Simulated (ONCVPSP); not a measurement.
Pseudopotential generation for Au: ONCV, LDA (Perdew-Zunger), scalar-relativistic.

| Quantity | Value |
| --- | --- |
| Element | gold |
| Generator | ONCVPSP 4.0.1 |
| Type | optimised norm-conserving Vanderbilt (ONCV) |
| Functional | LDA (Perdew-Zunger) |
| Relativity | scalar-relativistic |
| Frozen core | [Kr] 4d10 4f14 5s2 |
| Valence charge | 17 |
| Reference configuration | 5p6 5d8 (charge +3) |
| Partial waves | s scattering state at 0.26 Ha: rc 1.20 bohr, ncon 4, nbas 7, qcut 6.7 1/bohr, 2 projectors, debl 1.2 Ha; 5p: rc 1.15 bohr, ncon 4, nbas 9, qcut 7.9 1/bohr, 1 projector; 5d: rc 1.30 bohr, ncon 4, nbas 8, qcut 8.6 1/bohr, 3 projectors, debl 3.2 Ha |
| Local potential | polynomial inside 0.90 bohr (lpopt 5, dvloc0 6 Ha) |
| Core correction | Teter function, fcfact 2.25, rcfact 1.05 |

Task: Does the generator finish with these settings?

Result: No. ONCVPSP 4.0.1 stopped with "optimize: ERROR ps0norm > uunorm, code will stop": the continuity conditions at rc already need more norm inside rc than the all-electron wave has, so norm conservation cannot be met. It happened in the s channel.

Run time: the ONCVPSP run behind this lasted 0.48 s of wall time on one thread (processor not recorded).
